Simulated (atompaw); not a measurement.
# How hard is this Er (Z = 68) PAW (atompaw) potential?

```
Element                 : Er
Generator               : atompaw 4.2.0.5
Type                    : PAW
Functional              : PBE
Relativity              : non-relativistic
Frozen core             : [Xe]
Valence charge          : 14
Reference configuration : 4f11 5d1 6s2 6p0
Partial waves           : 6s (bound): rc 3.00 bohr; 6s channel at 0.3 Ry: rc 3.00 bohr; 6p (bound, empty): rc 3.00 bohr; 6p channel at 1.3 Ry: rc 3.00 bohr; 5d (bound): rc 3.00 bohr; 5d channel at 2.2 Ry: rc 3.00 bohr; 4f (bound): rc 0.65 bohr; 4f channel at 1.6 Ry: rc 0.65 bohr
Local potential         : bessel scheme, radius 2.10 bohr
Core correction         : smooth core density matched at 2.35 bohr
Augmentation charge     : sinc compensation charge, radius 2.60 bohr; PAW radius 3.00 bohr; waves and projectors: custom rrkj gramschmidtortho
```

The pseudo-atom Hamiltonian at the reference potential is diagonalised in spherical Bessel functions j_l(qr) that vanish at 20 bohr, with q² up to the cutoff. All-electron valence levels (Ry): 6s -0.2910, 6p -0.1069, 5d -0.2152, 4f -1.0691.

Q: How do the lowest levels (Ry) of each channel move with the cutoff, and are there ghosts?

A:

```
cutoff (Ry)     s #1     s #2    s #3     p #1     p #2     d #1    d #2     f #1    f #2  Σ f·Δε (mRy)
          8  -1.1034  -0.2909  0.0006  -1.1514  -0.1069  -0.2083  0.0445   0.0950  0.2044       12758.7
         15  -1.1373  -0.2910  0.0006  -1.2693  -0.1069  -0.2150  0.0440   0.0949  0.2042       12751.8
         25  -1.1374  -0.2910  0.0006  -1.2699  -0.1069  -0.2152  0.0440   0.0949  0.2042       12751.4
         35  -1.1374  -0.2910  0.0006  -1.2700  -0.1069  -0.2152  0.0439   0.0949  0.2041       12751.4
         50  -1.1374  -0.2910  0.0006  -1.2701  -0.1069  -0.2152  0.0439   0.0949  0.2041       12751.4
         70  -1.1374  -0.2910  0.0006  -1.2701  -0.1069  -0.2152  0.0439   0.0949  0.2040       12751.3
        100  -1.1374  -0.2910  0.0006  -1.2701  -0.1069  -0.2152  0.0439   0.0949  0.2039       12751.2
        140  -1.1374  -0.2910  0.0006  -1.2701  -0.1069  -0.2152  0.0439   0.0949  0.2035       12750.9
        180  -1.1374  -0.2910  0.0006  -1.2701  -0.1069  -0.2152  0.0439  -0.1328  0.0951       10246.8
        260  -1.1374  -0.2910  0.0006  -1.2701  -0.1069  -0.2152  0.0439  -1.0071  0.0950         629.0
        400  -1.1374  -0.2910  0.0006  -1.2701  -0.1069  -0.2152  0.0439  -1.0643  0.0950           0.0
```

Result: ghost states, extra bound levels that the all-electron valence spectrum of the same l lacks: p at -17.3 eV, s at -15.5 eV (a true bound ghost makes a file unfit for plane-wave use); 10 mRy is reached at over 300 Ry and 1 mRy at over 300 Ry.

Run time: the atompaw run behind this needed 1.3 s of wall time on one thread (processor not recorded).
